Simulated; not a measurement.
Geometry optimisation, DFT PBE-D3(BJ), scalar-relativistic, plane waves, PAW.

Input:

```yaml
accuracy: low
crystal:
  lattice:
    - [8.35486, 0.0, 0.0]
    - [0.0, 8.35486, 0.0]
    - [0.0, 0.0, 8.35486]
  atoms:
    - { symbol: C, position: [0.3004146, 0.4721476, 0.4908865] }
    - { symbol: H, position: [0.2143886, 0.5701531, 0.4887494] }
    - { symbol: H, position: [0.2743276, 0.3935928, 0.591677] }
    - { symbol: H, position: [0.4209478, 0.5203664, 0.5034089] }
    - { symbol: H, position: [0.2919944, 0.4044782, 0.3797107] }
    - { symbol: C, position: [0.7340695, 0.08047, 0.4646518] }
    - { symbol: H, position: [0.8588435, 0.0710044, 0.4278826] }
    - { symbol: H, position: [0.7116644, 0.1998764, 0.5120884] }
    - { symbol: H, position: [0.7090569, -0.0083321, 0.5568399] }
    - { symbol: H, position: [0.6567133, 0.0593314, 0.3617961] }
    - { symbol: C, position: [0.9336148, 0.7270683, 0.6459061] }
    - { symbol: H, position: [1.04095, 0.7007108, 0.7151489] }
    - { symbol: H, position: [0.843439, 0.7799117, 0.7239189] }
    - { symbol: H, position: [0.8870852, 0.6167629, 0.5941585] }
    - { symbol: H, position: [0.9629852, 0.8108878, 0.5503981] }
    - { symbol: C, position: [0.3592823, 0.8371946, 0.0912019] }
    - { symbol: H, position: [0.3594844, 0.7132102, 0.0507305] }
    - { symbol: H, position: [0.4629087, 0.8991834, 0.0419163] }
    - { symbol: H, position: [0.3646021, 0.8404105, 0.2214765] }
    - { symbol: H, position: [0.2501339, 0.8959744, 0.0506843] }
    - { symbol: C, position: [0.963015, 0.2585396, 0.3030241] }
    - { symbol: O, position: [0.8936845, 0.3742382, 0.3443658] }
    - { symbol: O, position: [1.0323456, 0.142841, 0.2616824] }
    - { symbol: C, position: [0.6015624, 0.3937359, 0.8762314] }
    - { symbol: O, position: [0.5758012, 0.3734461, 1.0134418] }
    - { symbol: O, position: [0.6273236, 0.4140257, 0.7390209] }
    - { symbol: C, position: [0.2175577, 0.068695, 0.8521147] }
    - { symbol: O, position: [0.2881841, 0.1701613, 0.9200746] }
    - { symbol: O, position: [0.1469314, -0.0327713, 0.7841549] }
    - { symbol: C, position: [0.7128889, 0.0655626, 0.9231174] }
    - { symbol: O, position: [0.6854693, 0.0113182, 1.050427] }
    - { symbol: O, position: [0.7403085, 0.119807, 0.7958078] }
    - { symbol: C, position: [0.0624701, 0.7079178, 0.1302181] }
    - { symbol: O, position: [0.127274, 0.6010975, 0.1957307] }
    - { symbol: O, position: [-0.0023338, 0.8147382, 0.0647055] }
    - { symbol: C, position: [0.6356686, 0.6402509, 0.3096458] }
    - { symbol: O, position: [0.7412844, 0.6954651, 0.3851358] }
    - { symbol: O, position: [0.5300528, 0.5850368, 0.2341558] }
basis:
  ecutwfc: 420.0
kpoints:
  mp_grid: { grid: [1, 1, 1] }
hamiltonian:
  xc: pbe
  dispersion: d3bj
scf:
  occupations: { method: fermi_dirac, width: 0.05 }
  lower_state_search: "off"
relax:
  f_tol: 0.3
  max_steps: 15
  adjacent_minimum: "off"
```

Run as:

```bash
$ dft run input.yaml --threads 1 --pin off --max-ram 3072MiB --backend cpu --events-out ev --progress --plain --runs-dir out
```

Task: Where does it end, and by what steps?

Result: The run ended unconverged. Limits of this set-up: coarse k mesh, low accuracy level. After 14 steps the energy has fallen by 1.755 eV; O25 moved furthest, 1.77 Å.

| step | energy less start (eV) | largest force component (eV/Å) | accepted |
| --- | --- | --- | --- |
| 0 | 0.0000 | 1.171 | yes |
| 1 | -0.6793 | 0.824 | yes |
| 2 | -0.9733 | 0.945 | yes |
| 3 | -1.1275 | 0.630 | yes |
| 4 | -1.2308 | 0.609 | yes |
| 5 | -1.3248 | 0.750 | yes |
| 6 | -1.4117 | 0.513 | yes |
| 7 | -1.4934 | 0.471 | yes |
| 8 | -1.5608 | 0.622 | yes |
| 9 | -1.6133 | 0.592 | yes |
| 10 | -1.6532 | 0.554 | yes |
| 11 | -1.6851 | 0.677 | yes |
| 12 | -1.7074 | 0.838 | yes |
| 13 | -1.7284 | 0.658 | yes |
| 14 | -1.7553 | 0.544 | yes |

```xyz
38
Lattice="8.3549 0.0000 0.0000 0.0000 8.3549 0.0000 0.0000 0.0000 8.3549" Properties=species:S:1:pos:R:3
C 1.982 3.262 4.284
H 1.631 3.905 3.460
H 1.123 2.932 4.883
H 2.669 3.834 4.924
H 2.508 2.392 3.860
C 5.338 0.478 4.343
H 6.402 0.261 4.507
H 5.088 1.460 4.767
H 4.732 -0.306 4.816
H 5.130 0.487 3.267
C 8.263 6.083 5.318
H 9.158 5.874 5.912
H 7.509 6.570 5.945
H 7.861 5.152 4.906
H 8.528 6.753 4.493
C 2.903 7.340 1.113
H 3.005 6.445 0.487
H 3.803 7.962 1.018
H 2.777 7.040 2.163
H 2.023 7.915 0.799
C 7.832 2.078 2.547
O 7.176 2.939 2.991
O 8.482 1.215 2.101
C 5.516 4.276 6.830
O 6.213 3.884 7.696
O 4.826 4.670 5.963
C 2.780 1.065 6.713
O 3.221 1.986 7.289
O 2.347 0.142 6.137
C 6.946 0.857 7.692
O 6.023 0.611 8.371
O 7.860 1.111 7.006
C 0.125 5.413 0.645
O 0.725 4.425 0.826
O -0.476 6.399 0.460
C 5.077 5.007 2.420
O 5.825 5.809 2.830
O 4.327 4.209 2.004
```

The run took 70 s on 1 thread of Arm Neoverse V1 (shared host), peak memory 0.52 GiB.
